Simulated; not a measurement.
U2+, 90 electrons, occupied as [Rn] 5f4. All-electron calculation, scalar-relativistic Kohn-Sham, PBE, spin-unpolarised, spherical densities, finite nucleus; Fermi nuclear charge, rms radius 5.8571 fm. Program: a radial shooting solver on a logarithmic mesh with Libxc functionals.

Local quantities along the radius. ELF = 1/(1 + alpha^2) is the electron localisation function; alpha = (tau - tau_W)/tau_unif compares the Pauli kinetic energy density with that of the uniform gas; r v_xc is r times the local exchange-correlation potential (hartree bohr). tau is taken from the large components.

| r (bohr) | ELF | alpha | r v_xc |
|---|---|---|---|
| 0.0009858 | 1.000 | 0.02092 | -0.1666 |
| 0.001315 | 0.999 | 0.02408 | -0.1902 |
| 0.001768 | 0.999 | 0.02897 | -0.2216 |
| 0.002377 | 0.999 | 0.03672 | -0.2606 |
| 0.003195 | 0.998 | 0.04975 | -0.3064 |
| 0.004296 | 0.995 | 0.07338 | -0.3572 |
| 0.005776 | 0.986 | 0.1203 | -0.4093 |
| 0.007703 | 0.954 | 0.2187 | -0.4556 |
| 0.01036 | 0.830 | 0.4518 | -0.4928 |
| 0.01392 | 0.534 | 0.9347 | -0.5176 |
| 0.01872 | 0.338 | 1.399 | -0.5432 |
| 0.02517 | 0.448 | 1.111 | -0.6382 |
| 0.03384 | 0.690 | 0.6705 | -0.7880 |
| 0.04514 | 0.729 | 0.6105 | -0.8842 |
| 0.06068 | 0.482 | 1.036 | -0.8975 |
| 0.08159 | 0.372 | 1.300 | -0.9455 |
| 0.1097 | 0.649 | 0.7349 | -1.172 |
| 0.1475 | 0.635 | 0.7574 | -1.233 |
| 0.1983 | 0.306 | 1.507 | -1.133 |
| 0.2645 | 0.592 | 0.8304 | -1.399 |
| 0.3556 | 0.691 | 0.6687 | -1.497 |
| 0.478 | 0.346 | 1.376 | -1.254 |
| 0.6427 | 0.515 | 0.9712 | -1.306 |
| 0.8641 | 0.603 | 0.8106 | -1.330 |
| 1.152 | 0.376 | 1.287 | -1.175 |
| 1.549 | 0.522 | 0.9570 | -1.165 |
| 2.083 | 0.569 | 0.8708 | -1.050 |
| 2.801 | 0.219 | 1.888 | -0.7364 |
| 3.766 | 0.014 | 8.269 | -0.5244 |
| 5.063 | 0.000 | 49.19 | -0.3281 |

On this mesh the ELF has minima near r = 0.019, 0.071, 0.20, 0.55, 1.2 bohr, which separate the shells, and maxima near 0.039 (0.74), 0.13 (0.71), 0.31 (0.71), 0.74 (0.64), 1.8 (0.60).

The calculation behind this needed 0.17 s (wall time) on one thread (processor not recorded).
